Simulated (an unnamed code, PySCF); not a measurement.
Species: C2Si, net charge 0, singlet state. SMILES: [C][C][Si]
This is the linear C–C–Si form; the ground-state structure of SiC2 is a T-shaped ring.
Structure (B3LYP-D3(BJ)/def2-TZVP (unnamed code) minimum search):
```
C
C 1 1.2767
Si 1 1.6919 2 180.00
```

Dipole moments at this geometry, in debye (magnitudes).

| level | program | dipole (D) |
|---|---|---|
| HF/def2-TZVPD | PySCF | 4.76 |
| SVWN5/def2-TZVPD | unnamed code | 4.54 |
| BLYP/def2-TZVPD | unnamed code | 4.47 |
| TPSS/def2-TZVPD | PySCF | 4.30 |
| M06-L/def2-TZVPD | PySCF | 4.39 |
| r2SCAN/def2-TZVPD | unnamed code | 4.39 |
| B3LYP/def2-TZVPD | unnamed code | 4.60 |
| PBE0/def2-TZVPD | PySCF | 4.55 |
| PW6B95/def2-TZVPD | PySCF | 4.58 |
| M06-2X/def2-TZVPD | PySCF | … |
| MN15/def2-TZVPD | PySCF | 4.55 |
| CAM-B3LYP/def2-TZVPD | unnamed code | 4.80 |
| wB97M-V/def2-TZVPD | unnamed code | 4.87 |
| CCSD(T)/aug-cc-pV(D+d)Z | unnamed code | … |

Some entries are withheld; supply them.


- M06-2X/def2-TZVPD, dipole (D): 4.81
- CCSD(T)/aug-cc-pV(D+d)Z, dipole (D): 4.52
